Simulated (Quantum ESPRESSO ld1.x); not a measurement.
Pt+, 77 electrons, occupied as [Xe] 4f14 5d9. All-electron calculation, scalar-relativistic Kohn-Sham, LDA (Slater exchange, Perdew-Zunger correlation), spin-polarised, spherical densities, point nucleus, Latter tail correction; open shells are filled with parallel spins first. Program: ld1.x of Quantum ESPRESSO 7.5.

X-ray form factor f0, the Fourier transform of the density (f0(0) = 77):

| sin(theta)/lambda (1/angstrom) | f0 (electrons) |
|---|---|
| 0.05 | 76.093 |
| 0.1 | 73.625 |
| 0.15 | 70.170 |
| 0.2 | 66.291 |
| 0.25 | 62.368 |
| 0.3 | 58.609 |
| 0.4 | 51.887 |
| 0.5 | 46.264 |
| 0.6 | 41.538 |
| 0.8 | 33.898 |
| 1 | 27.895 |
| 1.25 | 22.306 |
| 1.5 | 18.588 |
| 2 | 14.525 |

Cost: the calculation behind this took 0.97 s on one thread of Intel Xeon at 2.6 GHz. The host was shared, so the time is rough.
